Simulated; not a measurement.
Gas-phase electronic energies from the program, PBE0-D4/def2-TZVP geometries. CBS: MP2 limit from def2 TZ/QZ plus the TZ coupled-cluster correction, frozen cores. This one scheme is used for every species. Functionals use def2-TZVPP. Each species was taken in one conformer, which may not be the lowest.

Reaction (formal hydrolysis of the Al–N bond): `[CH3][Al]([NH2])[NH2]` + H₂O → `[CH3][Al]([NH2])[OH]` + NH₃

`[CH3][Al]([NH2])[NH2]`:

Cartesian coordinates in Å:
```
C 0.568 -0.201 -1.622
Al -0.074 0.031 0.204
N -1.369 -0.996 0.846
N 0.628 1.266 1.266
H 1.197 0.632 -1.944
H -0.260 -0.284 -2.332
H 1.162 -1.115 -1.720
H -1.752 -0.956 1.776
H -1.829 -1.718 0.317
H 1.363 1.894 0.989
H 0.364 1.447 2.221
```

H₂O:

Cartesian coordinates in Å:
```
O -0.181 0.087 -0.333
H -0.584 -0.158 0.502
H 0.764 0.070 -0.168
```

`[CH3][Al]([NH2])[OH]`:

Cartesian coordinates in Å:
```
C -0.492 -1.317 0.873
Al -0.146 0.189 -0.301
N 1.298 1.198 -0.122
O -1.278 0.528 -1.524
H -0.647 -2.234 0.297
H -1.403 -1.156 1.457
H 0.326 -1.495 1.575
H 2.004 1.047 0.580
H 1.542 1.994 -0.687
H -1.206 1.247 -2.148
```

NH₃:

```xyz
4

N     0.276   -0.036   -0.045
H     0.045   -0.088    0.940
H    -0.043    0.865   -0.378
H    -0.278   -0.740   -0.518
```

Question: Is it downhill or uphill in electronic energy at CCSD(T)/CBS, and by how much? (An estimate is asked.)

Answer: The calculation gave: Downhill: ΔE = -11.7 kcal/mol.

Question: What do these levels give: LDA (SPW92), r2SCANh-D4, PBE0, RPA@PBE/def2-TZVPP, HF/def2-SVP, MP2/def2-QZVPP? (Estimate.)

Answer: Computed: LDA (SPW92) -11.6, r2SCANh-D4 -12.5, PBE0 -12.0, RPA@PBE/def2-TZVPP -12.3, HF/def2-SVP -13.1, MP2/def2-QZVPP -12.0 kcal/mol.

Largest T1 diagnostic among the species: 0.011.

Leaving LDA and LC-ωPBE aside and taking each functional with its dispersion term where it has one, the values, not all of them listed here, spread over 1.5 kcal/mol, from B97M-V to revPBE-D4. In def2-TZVPP, CCSD(T) changes the Hartree–Fock value by +0.9 kcal/mol (the triples alone add +0.1 kcal/mol) and MP2 changes it by +0.8 kcal/mol. At CCSD(T), def2-SVP lies −1.3 kcal/mol from the extrapolated value and def2-TZVPP −0.6 kcal/mol.

Wall-clock times of runs on species here (3 to 11 atoms): LC-wPBE/def2-TZVPP single point, 0.75 s; PBE0-D4/def2-TZVPP single point (4 runs), 0.2 to 2.8 s each; PBE-D4/def2-TZVPP single point (4 runs), 0.25 to 2.7 s each; CCSD(T)/def2-QZVPP single point (2 runs), 1.4 to 10 s each; MP2/def2-QZVPP single point (2 runs), 13 to 17 s each; PBE0-D4/def2-TZVP vibrational analysis (4 runs), 0.8 s to 2.2 min each. They ran on 2 threads of AMD EPYC 7R13 (where recorded). Some hosts were shared, and the program was a development build.
